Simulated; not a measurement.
Values are calculated unless marked as measured or tabulated.
Ionisation of Lr, [Rn] 5f14 7s2 7p1, to Lr+, [Rn] 5f14 7s2, under several functionals. Dirac Kohn-Sham, spin-unpolarised, spherical densities, finite nucleus; open shells are shared between the two j in proportion to 2j + 1; a radial shooting solver on a logarithmic mesh with Libxc functionals.

\begin{tabular}{lrrrrrr}
functional & E(Lr) (hartree) & Exc (hartree) & IE (eV) & -e(HOMO) (eV) & <r> HOMO (bohr) & IE error (eV) \\ \hline
LDA (Slater exchange, Perdew-Zunger correlation) & -37708.3486 & -576.0427 & 4.148 & 1.743 & 5.489 & -0.812 \\
Wu-Cohen GGA & -37724.2957 & -592.1299 & 3.988 & 1.618 & 5.448 & -0.972 \\
B86b exchange with PBE correlation & -37728.6449 & -596.5172 & 4.027 & 1.661 & 5.507 & -0.933 \\
PBE & -37726.4660 & -594.3185 & 4.017 & 1.654 & 5.535 & -0.943 \\
SOGGA & -37716.9431 & -584.7124 & 3.931 & 1.582 & 5.502 & -1.029 \\
\end{tabular}

NIST Atomic Spectra Database: 4.96 eV (measured). Closest: LDA (Slater exchange, Perdew-Zunger correlation). The Delta-SCF values span 0.22 eV, the total energies 20.30 hartree. The highest occupied level is 7p3/2. Spin polarisation and multiplet splitting are left out, so open shells lie too high by an amount that depends on their filling. Sharing an open shell by 2j + 1 raises it above the true ground level by a part of the spin-orbit splitting, which enters the differences from NIST.

Beside tabulated values, note that spin-unpolarised runs miss the spin-polarisation part of the exchange energy of open shells.

Time and hardware: 10 timed runs behind this needed 0.21 to 0.34 s of wall time each (median 0.31 s), on one thread (processor not recorded).
